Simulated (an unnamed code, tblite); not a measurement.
Removing and adding an electron: Nb(NEt)Cl3 (C2H5Cl3NNb). Charge 0, multiplicity 1. Geometry: B3LYP-D4/def2-SVP. The unnamed code, gas phase; energy differences of separate SCF runs; the oxidised species was run as a doublet alone; the reduced species was run as a doublet alone.

```xyz
12

Nb   -1.784   -0.290    1.176
N    -0.461   -0.423    0.065
C     0.652   -0.482   -0.834
C     1.565    0.738   -0.699
H     1.215   -1.411   -0.633
H     0.264   -0.563   -1.866
H     2.409    0.661   -1.403
H     1.013    1.665   -0.918
H     1.969    0.811    0.322
Cl   -3.071   -2.194    0.904
Cl   -2.925    1.639    0.598
Cl   -0.846   -0.151    3.287
```

In the def2 sets Nb takes a core potential; there is no spin–orbit coupling. The xTB rows come from tblite. HOMO above LUMO, or a gap near zero within one spin, warns that the state may not be the lowest or that an electron is smeared out.

Task: Estimate orbital energies and vertical ionisation energies and electron affinities at: GFN1-xTB; GFN2-xTB; PBE-D4/def2-TZVP; PBE-D4/def2-TZVPD; r2SCAN-D4/def2-TZVP; r2SCAN-D4/def2-TZVPD; PBE0-D4/def2-TZVP; PBE0-D4/def2-TZVPD.

Result: 
```json
{"level": "GFN1-xTB", "−HOMO (eV)": "11.96", "vertical IE (eV)": "14.28", "−LUMO (eV)": "9.78", "vertical EA (eV)": "7.39", "HOMO–LUMO gap (eV)": "2.18", "IE − EA (eV)": "6.89", "remarks": "–"}
{"level": "GFN2-xTB", "−HOMO (eV)": "11.27", "vertical IE (eV)": "13.61", "−LUMO (eV)": "8.58", "vertical EA (eV)": "6.14", "HOMO–LUMO gap (eV)": "2.69", "IE − EA (eV)": "7.47", "remarks": "–"}
{"level": "PBE-D4/def2-TZVP", "−HOMO (eV)": "6.89", "vertical IE (eV)": "9.45", "−LUMO (eV)": "3.41", "vertical EA (eV)": "–", "HOMO–LUMO gap (eV)": "3.48", "IE − EA (eV)": "–", "remarks": "gap within one spin near zero (+1 doublet)"}
{"level": "PBE-D4/def2-TZVPD", "−HOMO (eV)": "6.92", "vertical IE (eV)": "–", "−LUMO (eV)": "3.45", "vertical EA (eV)": "0.94", "HOMO–LUMO gap (eV)": "3.47", "IE − EA (eV)": "–", "remarks": "HOMO above zero (-1 doublet)"}
{"level": "r2SCAN-D4/def2-TZVP", "−HOMO (eV)": "7.19", "vertical IE (eV)": "9.61", "−LUMO (eV)": "3.37", "vertical EA (eV)": "–", "HOMO–LUMO gap (eV)": "3.81", "IE − EA (eV)": "–", "remarks": "–"}
{"level": "r2SCAN-D4/def2-TZVPD", "−HOMO (eV)": "7.19", "vertical IE (eV)": "–", "−LUMO (eV)": "3.38", "vertical EA (eV)": "1.03", "HOMO–LUMO gap (eV)": "3.81", "IE − EA (eV)": "–", "remarks": "HOMO above zero (-1 doublet)"}
{"level": "PBE0-D4/def2-TZVP", "−HOMO (eV)": "8.21", "vertical IE (eV)": "9.83", "−LUMO (eV)": "2.69", "vertical EA (eV)": "–", "HOMO–LUMO gap (eV)": "5.52", "IE − EA (eV)": "–", "remarks": "–"}
{"level": "PBE0-D4/def2-TZVPD", "−HOMO (eV)": "8.21", "vertical IE (eV)": "–", "−LUMO (eV)": "2.71", "vertical EA (eV)": "1.25", "HOMO–LUMO gap (eV)": "5.51", "IE − EA (eV)": "–", "remarks": "HOMO above zero (-1 doublet)"}
```

Run but left out: HF/def2-SVP, MP2/def2-SVP, CCSD/def2-SVP, CCSD(T)/def2-SVP (singlet: restricted singlet, unstable towards broken spin symmetry).   A HOMO above zero means that the electron is unbound at that level or that self-interaction error raises the level; the energy of removing that electron tells which. Raw xTB energy differences between charge states are shifted by several eV; the methods need an empirical correction for them.

Wall-clock times with 12 atoms in the input: PBE-D4/def2-TZVP single point in the unnamed code (2 runs), 3.6 to 17 s each on 4 threads; PBE-D4/def2-TZVPD single point in the unnamed code (2 runs), 4.8 to 25 s each on 4 threads; PBE0-D4/def2-TZVP single point in the unnamed code (2 runs), 8 to 36 s each on 4 threads; r2SCAN-D4/def2-TZVPD single point in the unnamed code (2 runs), 9.5 to 58 s each on 4 threads; r2SCAN-D4/def2-TZVP single point in the unnamed code (2 runs), 7 to 61 s each on 4 threads; PBE0-D4/def2-TZVPD single point in the unnamed code (2 runs), 8 to 67 s each on 4 threads. They ran on Arm Neoverse V2. The hosts were shared, so the times are rough. The unnamed code was a development build.
